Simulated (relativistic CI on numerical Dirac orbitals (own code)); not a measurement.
**One change at a time: Sg²³⁺**

Base calculation: Dirac-Coulomb-Breit CI, KLI orbitals optimised for each configuration, QED by a radiative potential, unscaled Slater integrals.

Configurations in the expansion (outside the closed core [Xe] 4f14): 5d¹⁰5f³6s², 5d¹⁰5f⁴6s, 5d¹⁰5f³6s6p, 5d¹⁰5f²6s²6p, 5d¹⁰5f³6s6d, 5d¹⁰5f²6s6p², 5d¹⁰5f²6s²5g, 5d⁹5f⁴6s², 5d¹⁰5f⁴6d, 5d¹⁰5f²6s²6d, 5d¹⁰5f³6s6f, 5d¹⁰5f6s²6p6d, 5d¹⁰5f6s²5g6p, 5d¹⁰5f²6s²7s, 5d¹⁰5f²6s²6f, 5d¹⁰5f³6s7s, 5d¹⁰5f²6s²7p, 5d¹⁰5f6s²6p6g, 5d¹⁰5f6s²6d6f, 5d¹⁰5f²6s²8s, 5d¹⁰5f²6s²7f, 5d¹⁰5f²6s²9s, 5d¹⁰5f6s²6p², 5d¹⁰5f6s6p³, 5d¹⁰6s²6p³, 5d¹⁰5f6s6p²6d, 5d¹⁰6s²5g6p², 5d¹⁰5f6s²6d², 5d¹⁰5f6s6p6d², 5d¹⁰6s²6p6d², 5d¹⁰5f6s6d³, 5d¹⁰6s²5g6d². Double excitations out of closed p, d and f shells are left out; levels of such configurations are missing from the list, as are those of other unlisted configurations, and high levels can miss mixing partners.

Variants: (1) P86 correlation estimate; (2) configuration mixing switched off; (3) one mean potential for all configurations. Shifts of the energy above 5d¹⁰5f³6s² ⁴I°9/2, in cm⁻¹, for the lowest level and the first level of each name with at least 55 % of one term (blank where a level changes its place among those of its configuration and J or its character, or is not in the variant):

```
             Level      Base     Δ(1)     Δ(2)     Δ(3)
 5d¹⁰5f³6s² ⁴I°9/2       0.0      0.0      0.0      0.0
5d¹⁰5f³6s² ⁴I°11/2   35384.1     -3.5   -177.4    +26.3
5d¹⁰5f³6s² ⁴I°13/2   55576.8      0.0    +56.7    +38.2
 5d¹⁰5f³6s² ⁴F°5/2   58123.8     +7.4   +595.4    +41.4
   5d¹⁰5f⁴6s ⁶I7/2   69056.1  -4716.6   -301.4  +2332.1
 5d¹⁰5f³6s² ⁴G°7/2   69683.3     +1.8   +525.8    +48.7
 5d¹⁰5f³6s² ⁴D°1/2   78990.8     +4.7   +906.8    +53.5
  5d¹⁰5f⁴6s ⁶I11/2  102301.0  -4722.2   -529.9  +2222.7
 5d¹⁰5f³6s² ²D°5/2  110355.2    +12.2   +876.1    +84.8
   5d¹⁰5f⁴6s ⁶F1/2  112682.1  -4700.0   +442.4  +2232.6
  5d¹⁰5f⁴6s ⁶I13/2  115925.8  -4720.7   -439.4  +2196.4
 5d¹⁰5f³6s² ⁴D°7/2  115952.3    +13.9  +1340.0    +88.4
 5d¹⁰5f³6s² ²P°1/2  116541.4    +25.0  +1540.4    +90.6
5d¹⁰5f³6s² ²I°13/2  121161.6    +14.1   +906.8    +83.7
```

At this charge transitions that keep the count of f electrons are usually good to a few per cent. Terms inside the open d or f shell come out 10 to 20 % too wide with unscaled integrals. Levels that differ in their count of f electrons can be misplaced by several ten thousand cm⁻¹, since the correlation energy of f electrons is missing or only estimated; rates across such gaps can be off by orders of magnitude.

Ionisation energy from one configuration of each of the two ions, the ground ones as tabulated or assumed: base 550.983 eV; P86 correlation estimate 552.983 eV.

LS names give the leading component of a level, which can be under half, so a name can repeat, a term be missing and a line seem to break the LS rules.

Run times: 4 timed runs behind this needed 9.3 to 12 s of wall time each, on one thread of Arm Neoverse V1. The hosts were shared, so the times are rough.
